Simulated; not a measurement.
Polarisability of the radium ion Ra+, [Rn] 7s1, at imaginary frequency. Calculated with a radial shooting solver on a logarithmic mesh with Libxc functionals: scalar-relativistic Kohn-Sham, LDA (Slater exchange, Perdew-Wang correlation), spin-polarised, spherical densities, finite nucleus; open shells are filled with parallel spins first (spin-orbit coupling, left out, can overturn this in heavy ions); Fermi nuclear charge, rms radius 5.7211 fm. Response by self-consistent Sternheimer equations with the Hartree and adiabatic LDA kernel, the relativistic mass of each level held fixed and spin-orbit coupling left out.

w (hartree)  alpha1(iw) (bohr^3)  alpha2(iw) (bohr^5)
0.00266                    94.67                 2668
0.0143                     93.57                 2547
0.0360                     87.90                 2064
0.0697                     73.97                 1381
0.118                      54.32                879.7
0.186                      36.69                572.3
0.280                      24.69                370.6
0.413                      17.08                233.7
0.605                      11.83                142.8
0.892                      7.819                83.42
1.35                       4.763                45.18
2.12                       2.634                21.73
3.59                       1.273                8.764
6.94                      0.4729                2.668
17.5                      0.1086               0.4642

Static values: alpha1 = 94.72 bohr^3 (14.04 angstrom^3; uncoupled 127.6), alpha2 = 2672 bohr^5, alpha3 = 29880 bohr^7. C6 = 1057, C8 = 103300, triple-dipole C9 = 67270 atomic units. One-pole (London) frequency 4 C6 / (3 alpha1^2) = 0.157 hartree, against 0.301 for minus the highest occupied eigenvalue.

Timing: the calculation behind this took 4.2 s on one thread (processor not recorded).
